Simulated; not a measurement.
Isolated molecules relaxed with PBE0-D4/def2-TZVP; ΔE leaves out vibrations. CCSD(T)/CBS is the MP2 limit (def2-TZVPP, def2-QZVPP) plus CCSD(T) − MP2 in def2-TZVPP, frozen cores. This one scheme is used for every species. Elements past krypton have def2 core potentials. For In outer-core shells are correlated without core-valence functions, which leaves a few kJ/mol of doubt a bond. One conformer a species, not always the lowest.

Reaction (ligand exchange at the In–N bond): `C[NH][In]([CH3])[Cl]` + NH₃ → `[CH3][In]([NH2])[Cl]` + CH₃NH₂

```json
{"species": "`C[NH][In]([CH3])[Cl]`", "HF/CBS(def2) energy (Eh)": "-783.11411"}
{"species": "NH₃", "HF/CBS(def2) energy (Eh)": "-56.22485"}
{"species": "`[CH3][In]([NH2])[Cl]`", "HF/CBS(def2) energy (Eh)": "-744.07869"}
{"species": "CH₃NH₂", "HF/CBS(def2) energy (Eh)": "-95.26299"}
```

**Question.** Work out ΔE.

**Answer.** ΔE = (-744.07869) + (-95.26299) − (-783.11411) − (-56.22485) = -0.00272 Eh = -7.1 kJ/mol. CCSD(T)/CBS gives +1.0 kJ/mol.

Largest T1 diagnostic among the species: 0.013.

The D4 term adds +3.9 kJ/mol with B3LYP and +2.4 kJ/mol with PBE0; it sums over pairs of atoms, weighted by their polarisabilities, and B3LYP, whose exchange is more repulsive, gets the larger term. In def2-TZVPP, CCSD(T) changes the Hartree–Fock value by +8.4 kJ/mol (the triples alone add +1.4 kJ/mol) and MP2 changes it by +9.4 kJ/mol.

B3LYP here is the variant with VWN-RPA as its local correlation; programs differ in this.

Wall-clock times of runs on species here (4 to 12 atoms): PBE0-D4/def2-TZVPP single point (4 runs), 0.46 to 7.5 s each on 2 to 4 threads, plus one NVIDIA H100 GPU for one of the runs; PBE0-D4/def2-TZVP vibrational analysis (3 runs), 7.5 s to 2 min each on 2 to 4 threads. The processor was AMD EPYC 7R13 (where recorded). Some hosts and some GPUs were shared, so the times are rough. The program was a development build.
